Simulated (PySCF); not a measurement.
Someone meant to run R2SCAN/cc-pVTZ (PySCF) on SSi, triplet, geometry from GFN2-xTB (the spin is typed, not shown lowest).

Input for PySCF:
```python
from pyscf import gto, scf, dft

mol = gto.Mole()
mol.atom = '''
    Si   -0.00000000   -0.00000000   -1.11967259
    S     0.00000000    0.00000000    0.97971351
'''
mol.basis = 'cc-pvtz'
mol.spin = 2
mol.verbose = 4
mol.unit = 'Bohr'
mol.build()

mf = dft.UKS(mol)
mf.xc = 'r2scan'
mf.kernel()
```

What the program printed (banner, timings and long lists left out):

```
PySCF version 2.14.0

[INPUT] verbose = 4
[INPUT] num. atoms = 2
[INPUT] num. electrons = 30
[INPUT] charge = 0
[INPUT] spin (= nelec alpha-beta = 2S) = 2
[INPUT] symmetry False subgroup None
[INPUT] Mole.unit = Bohr
[INPUT] Symbol           X                Y                Z      unit          X                Y                Z       unit  Magmom
[INPUT]  1 Si     0.000000000000   0.000000000000  -0.592505218320 AA    0.000000000000   0.000000000000  -1.119672590000 Bohr   0.0
[INPUT]  2 S      0.000000000000   0.000000000000   0.518442062722 AA    0.000000000000   0.000000000000   0.979713510000 Bohr   0.0

nuclear repulsion = 106.697858007157
number of shells = 18
number of NR pGTOs = 118
number of NR cGTOs = 68
basis = cc-pvtz
ecp = {}

******** <class 'pyscf.dft.uks.UKS'> ********
method = UKS
initial guess = minao
damping factor = 0
level_shift factor = 0
DIIS = <class 'pyscf.scf.diis.CDIIS'>
diis_start_cycle = 1
diis_space = 8
diis_damp = 0
SCF conv_tol = 1e-09
SCF conv_tol_grad = None
SCF max_cycles = 50
direct_scf = True
direct_scf_tol = 1e-13
number electrons alpha = 16  beta = 14
XC library pyscf.dft.libxc version 7.1.2
    S. Lehtola, C. Steigemann, M. J. T. Oliveira, and M. A. L. Marques,  SoftwareX 7, 1–5 (2018)
XC functionals = r2scan
    J. W. Furness, A. D. Kaplan, J. Ning, J. P. Perdew, and J. Sun,  J. Phys. Chem. Lett. 11, 8208–8215 (2020)
    J. W. Furness, A. D. Kaplan, J. Ning, J. P. Perdew, and J. Sun,  J. Phys. Chem. Lett. 11, 9248–9248 (2020)
    J. W. Furness, A. D. Kaplan, J. Ning, J. P. Perdew, and J. Sun,  J. Phys. Chem. Lett. 11, 8208–8215 (2020)
    J. W. Furness, A. D. Kaplan, J. Ning, J. P. Perdew, and J. Sun,  J. Phys. Chem. Lett. 11, 9248–9248 (2020)
radial grids:
    Treutler-Ahlrichs [JCP 102, 346 (1995); DOI:10.1063/1.469408] (M4) radial grids

becke partition: Becke, JCP 88, 2547 (1988); DOI:10.1063/1.454033
pruning grids: <function nwchem_prune>
grids dens level: 3
symmetrized grids: False
atomic radii adjust function: <function treutler_atomic_radii_adjust>
small_rho_cutoff = 0
Set gradient conv threshold to 3.16228e-05
tot grids = 38064
init E= -688.900135219972

cycle= 1 E= -685.832653916663  delta_E= 3.07  |g|= 0.393  |ddm|= 1.91

cycle= 2 E= -685.796304995625  delta_E= 0.0363  |g|= 0.466  |ddm|= 0.889

cycle= 3 E= -685.90727889414  delta_E= -0.111  |g|= 0.0671  |ddm|=  0.5

cycle= 4 E= -685.9096084986  delta_E= -0.00233  |g|= 0.036  |ddm|= 0.142

cycle= 5 E= -685.910434043299  delta_E= -0.000826  |g|= 0.0041  |ddm|= 0.0439

cycle= 6 E= -685.910445589997  delta_E= -1.15e-05  |g|= 0.00113  |ddm|= 0.0105

cycle= 7 E= -685.910447070075  delta_E= -1.48e-06  |g|= 0.000159  |ddm|= 0.00406

cycle= 8 E= -685.910447118151  delta_E= -4.81e-08  |g|= 4.92e-05  |ddm|= 0.0012

cycle= 9 E= -685.9104471331  delta_E= -1.49e-08  |g|= 3.68e-05  |ddm|= 0.00113

cycle= 10 E= -685.910447145626  delta_E= -1.25e-08  |g|= 3.64e-05  |ddm|= 0.00102

cycle= 11 E= -685.910447163784  delta_E= -1.82e-08  |g|= 3.62e-05  |ddm|= 0.00148

cycle= 12 E= -685.91044725223  delta_E= -8.84e-08  |g|= 3.55e-05  |ddm|= 0.00736

cycle= 13 E= -685.910447677395  delta_E= -4.25e-07  |g|= 4.93e-05  |ddm|= 0.0419

cycle= 14 E= -685.910447673889  delta_E= 3.51e-09  |g|= 4.79e-05  |ddm|= 0.00044

cycle= 15 E= -685.910447927939  delta_E= -2.54e-07  |g|= 0.000123  |ddm|= 0.0489

cycle= 16 E= -685.91044769671  delta_E= 2.31e-07  |g|= 9.76e-05  |ddm|= 0.0452

cycle= 17 E= -685.910447950889  delta_E= -2.54e-07  |g|= 0.000101  |ddm|= 0.0698

cycle= 18 E= -685.910447960893  delta_E= -1e-08  |g|= 1.1e-05  |ddm|= 0.0139

cycle= 19 E= -685.910447963944  delta_E= -3.05e-09  |g|= 1.24e-05  |ddm|= 0.00836

cycle= 20 E= -685.910447964204  delta_E= -2.6e-10  |g|= 2.09e-06  |ddm|= 0.00106

Extra cycle  E= -685.910447964207  delta_E= -3.18e-12  |g|= 5.81e-07  |ddm|= 4.81e-06
converged SCF energy = -685.910447964207  <S^2> = 2.0047357  2S+1 = 3.0031554
```

Find the mistake and give the fix.

unit='Bohr' was typed over coordinates in ångström. The run ends without an error, but with the wrong result: -685.91045 Eh against -687.55623 Eh for the correct input (1032.7 kcal/mol). Signs: nuclear repulsion 106.70 Eh in place of 56.46 Eh; <S^2> 2.00 in place of 2.02. Mend: drop the unit.
```diff
 mol.spin = 2
-mol.unit = 'Bohr'
 mol.build()
```
